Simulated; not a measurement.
Neutral uranium, 92 electrons, occupied as [Rn] 5f(up 1.5, down 1.5) 7s2 6d(up 0.5, down 0.5) (fractional occupations, a model configuration). Calculated with a radial shooting solver on a logarithmic mesh with Libxc functionals: scalar-relativistic Kohn-Sham, PBE, spin-polarised, spherical densities, finite nucleus; Fermi nuclear charge, rms radius 5.8571 fm.

Unscreened Slater integrals over Kohn-Sham orbitals (cm^-1). They are taken over the spin-up orbitals.

\begin{tabular}{lr}
integral & value \\ \hline
F0(6d,6d) & 60991 \\
F2(6d,6d) & 30755 \\
F4(6d,6d) & 19952 \\
F0(6d,5f) & 77021 \\
F2(6d,5f) & 25104 \\
F4(6d,5f) & 13532 \\
G1(6d,5f) & 17413 \\
G3(6d,5f) & 12082 \\
G5(6d,5f) & 8843.3 \\
F0(6d,7s) & 53066 \\
G2(6d,7s) & 21372 \\
F0(6d,6p) & 75077 \\
F2(6d,6p) & 32266 \\
G1(6d,6p) & 32982 \\
G3(6d,6p) & 20502 \\
F0(5f,5f) & 135490 \\
F2(5f,5f) & 65502 \\
F4(5f,5f) & 42110 \\
F6(5f,5f) & 30674 \\
F0(5f,7s) & 61252 \\
G3(5f,7s) & 4519.7 \\
F0(5f,6p) & 117480 \\
F2(5f,6p) & 54365 \\
G2(5f,6p) & 39933 \\
G4(5f,6p) & 28722 \\
F0(7s,7s) & 48685 \\
F0(7s,6p) & 60161 \\
G1(7s,6p) & 5542.0 \\
F0(6p,6p) & 108600 \\
F2(6p,6p) & 59270 \\
\end{tabular}

Derived for the open shells (J is the average intra-shell exchange parameter used in DFT+U). 5f: F4/F2 = 0.643, F6/F2 = 0.468, J = (286 F2 + 195 F4 + 250 F6)/6435 = 5379 cm^-1. 6d: Racah B = F2/49 - 5 F4/441 = 401.4 cm^-1, C = 35 F4/441 = 1584 cm^-1, C/B = 3.94, F4/F2 = 0.649, J = (F2 + F4)/14 = 3622 cm^-1.

The calculation behind this took 0.78 s of wall time on one thread (processor not recorded).
